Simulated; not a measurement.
Species: the lutetium ion Lu70+. Configuration: 1s1.

Calculated with a radial shooting solver on a logarithmic mesh with Libxc functionals: scalar-relativistic Kohn-Sham, PBE, spin-unpolarised, spherical densities, point nucleus; without spin polarisation the odd electron is poorly described.

Energy parts (eV):
part                      energy
total                  -73817.38
kinetic                 86299.50
electron-nucleus      -160234.39
Hartree                   675.25
exchange-correlation     -557.73

Orbitals (lengths in bohr, moments of r in powers of bohr; r(max) is where P^2 peaks):
| orbital | occ. | eigenvalue (eV) | r(max) |
|---|---|---|---|
| 1s | 1 | -73286.37 | 0.01205 |

The highest occupied level is 1s at -73286 eV. Summed over all electrons, <r^2> = 0.0005005 bohr^2, which gives a Langevin (diamagnetic) susceptibility term of -0.000396 x 10^-6 cm^3/mol. The density falls to 0.001 e/bohr^3 at r = 0.13 bohr.

Cost: the run behind this needed 0.03 s on one thread (processor not recorded).
